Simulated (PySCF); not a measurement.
All values below come from PBE-D3(BJ)/def2-TZVP // r2SCAN-D4/def2-SVP (PySCF 2.14.0). All species are isolated molecules in the gas phase. One relaxed conformer stands for a flexible species; it need not be the lowest. 

Reference species: [Hf(CH3)2(Br)2] (neutral, multiplicity 1).

```
Item                                     Result
-------------------------------------  --------
charge on the central atom (Mulliken)    1.09 e
HOMO                                   -6.82 eV
```

Changed species: [Hf(CH3)3(Br)] (1 of 4 CH3 replaced by Br; the reference has 2 of 4 CH3 replaced by Br).

Q: Give the shifts of the charge on the central atom (Mulliken) and HOMO.

A: the charge on the central atom (Mulliken) increases by 0.10 e, to 1.19 e; the HOMO goes up by 0.35 eV, to -6.47 eV.
